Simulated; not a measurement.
Reactions of `Cl[SiH2][SiH2][GeH3]`.

Gas-phase electronic energies from the program, PBE0-D4/def2-TZVP geometries. CCSD(T)/CBS adds triple-zeta CCSD(T) − MP2 to the extrapolated MP2 energy (def2 sets, frozen cores). This one scheme is used for every species. Functionals use def2-TZVPP. B3LYP here is the variant with VWN-RPA as its local correlation; programs differ in this. No spin–orbit coupling; open shells (•) take unrestricted orbitals. def2 core potentials past Kr. For Ge, Sn outer-core shells are correlated without core-valence functions, which leaves a few kJ/mol of doubt a bond. Scalar relativity is left out up to krypton. One conformer a species, not always the lowest.

```json
{"reaction": "`Cl[SiH2][SiH2][GeH3]` + CH₃OH → `CO[SiH2][GeH3]` + `[SiH3]Cl`", "PBE-D4 (eV)": "-0.55", "B3LYP-D4 (eV)": "-0.78", "MP2/CBS(def2) (eV)": "-0.82", "CCSD(T)/CBS(def2) (eV)": "-0.76"}
{"reaction": "`Cl[SiH2][SiH2][GeH3]` + `O[SiH3]` → `[SiH3][O][GeH3]` + `[SiH3][SiH2]Cl`", "PBE-D4 (eV)": "0.06", "B3LYP-D4 (eV)": "-0.13", "MP2/CBS(def2) (eV)": "-0.11", "CCSD(T)/CBS(def2) (eV)": "-0.10"}
{"reaction": "`Cl[SiH2][SiH2][GeH3]` + `NCS` → `SC[NH][GeH3]` + `[SiH3][SiH2]Cl`", "PBE-D4 (eV)": "0.24", "B3LYP-D4 (eV)": "0.13", "MP2/CBS(def2) (eV)": "0.10", "CCSD(T)/CBS(def2) (eV)": "0.14"}
{"reaction": "`Cl[SiH2][SiH2][GeH3]` → `[SiH3][GeH3]` + `[SiH]Cl`", "PBE-D4 (eV)": "2.14", "B3LYP-D4 (eV)": "2.01", "MP2/CBS(def2) (eV)": "2.25", "CCSD(T)/CBS(def2) (eV)": "2.09"}
{"reaction": "`Cl[SiH2][SiH2][GeH3]` + `O[SiH2]S[Si](F)(Cl)Cl` → `F[Si](Cl)(Cl)S[SiH2]Cl` + `O[SiH2][SiH2][GeH3]`", "PBE-D4 (eV)": "0.20", "B3LYP-D4 (eV)": "0.20", "MP2/CBS(def2) (eV)": "0.20", "CCSD(T)/CBS(def2) (eV)": "0.20"}
{"reaction": "`Cl[SiH2][SiH2][GeH3]` + `O[SiH2][SnH2][Cl]` → `O[SiH2][SiH2][SiH2]Cl` + `[Cl][SnH2][GeH3]`", "PBE-D4 (eV)": "0.06", "B3LYP-D4 (eV)": "0.06", "MP2/CBS(def2) (eV)": "0.07", "CCSD(T)/CBS(def2) (eV)": "0.05"}
{"reaction": "`Cl[SiH2][SiH2][GeH3]` + `[SH][GeH3]` → `S[SiH2][GeH3]` + `Cl[SiH2][GeH3]`", "PBE-D4 (eV)": "-0.18", "B3LYP-D4 (eV)": "-0.19", "MP2/CBS(def2) (eV)": "-0.24", "CCSD(T)/CBS(def2) (eV)": "-0.22"}
{"reaction": "`Cl[SiH2][SiH2][GeH3]` → `[GeH3]`• + `[SiH2][SiH2]Cl`•", "PBE-D4 (eV)": "3.17", "B3LYP-D4 (eV)": "3.12", "MP2/CBS(def2) (eV)": "3.39", "CCSD(T)/CBS(def2) (eV)": "3.34"}
{"reaction": "`Cl[SiH2][SiH2][GeH3]` + `O[SiH](F)F` → `F[SiH](F)[O][GeH3]` + `[SiH3][SiH2]Cl`", "PBE-D4 (eV)": "0.02", "B3LYP-D4 (eV)": "-0.18", "MP2/CBS(def2) (eV)": "-0.15", "CCSD(T)/CBS(def2) (eV)": "-0.15"}
{"reaction": "`Cl[SiH2][SiH2][GeH3]` + `C=C=CC` → `C=C=C[CH2][GeH3]` + `[SiH3][SiH2]Cl`", "PBE-D4 (eV)": "0.51", "B3LYP-D4 (eV)": "0.44", "MP2/CBS(def2) (eV)": "0.36", "CCSD(T)/CBS(def2) (eV)": "0.40"}
```

Largest T1 diagnostic: 0.013, for `[SiH]Cl`.

Wall times of runs on species here (3 to 13 atoms): PBE-D4/def2-TZVPP single point (26 runs), 0.7 to 18 s each on 2 to 4 threads, plus one NVIDIA H100 GPU for 3 of the runs; B3LYP-D4/def2-TZVPP single point (26 runs), 0.95 to 15 s each on 2 to 4 threads, plus one NVIDIA H100 GPU for 3 of the runs; PBE0-D4/def2-TZVP relaxation (26 runs), 3.3 s to 1.8 min each on 2 to 4 threads, plus one NVIDIA H100 GPU for 3 of the runs; PBE0-D4/def2-TZVP vibrational analysis (18 runs), 6.5 s to 4.4 min each on 2 to 4 threads. They ran on various AMD EPYC, Arm Neoverse and Intel Xeon processors (where recorded). Some hosts and some GPUs were shared, and the program was a development build.
